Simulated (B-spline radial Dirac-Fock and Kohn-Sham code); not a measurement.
**Satellites and hypersatellites of the K lines of At⁶⁰⁺**

System: At⁶⁰⁺, 1s2 2s2 2p6 3s2 3p6 3d7.

These are calculated numbers from a radial B-spline solver; the model is Dirac-Fock (average of configuration) total-energy differences with a finite nucleus, the Breit interaction including its frequency dependence, and self-energy and vacuum-polarisation corrections. Each two-hole energy is an average over J within one jj subconfiguration, not an observable level; in light atoms, where LS coupling holds, the j-resolved values are not observed lines, and for a K spectator the Kα1 hypersatellite is nearly forbidden. Correlation and solid-state effects are left out.

Lines without a spectator: Kα2 (K-L2) 79030.5 eV, Kα1 (K-L3) 81624.5 eV, Kβ3 (K-M2) 92155.1 eV, Kβ1 (K-M3) 92793.8 eV. Shifts in eV with one spectator hole (a dash: not computed, or left out as unreliable):

```tsv
spectator hole	Kα2	Kα1	Kβ3	Kβ1
K (1s)	+1224.6	+1352.6	+1603.8	+1636.6
L2 (2p1/2)	+169.5	+238.1	–	+433.6
L3 (2p3/2)	+110.1	+128.6	+296.5	–
M2 (3p1/2)	–	+45.3	+85.3	+100.8
M3 (3p3/2)	+21.59	–	+68.0	+71.3
```
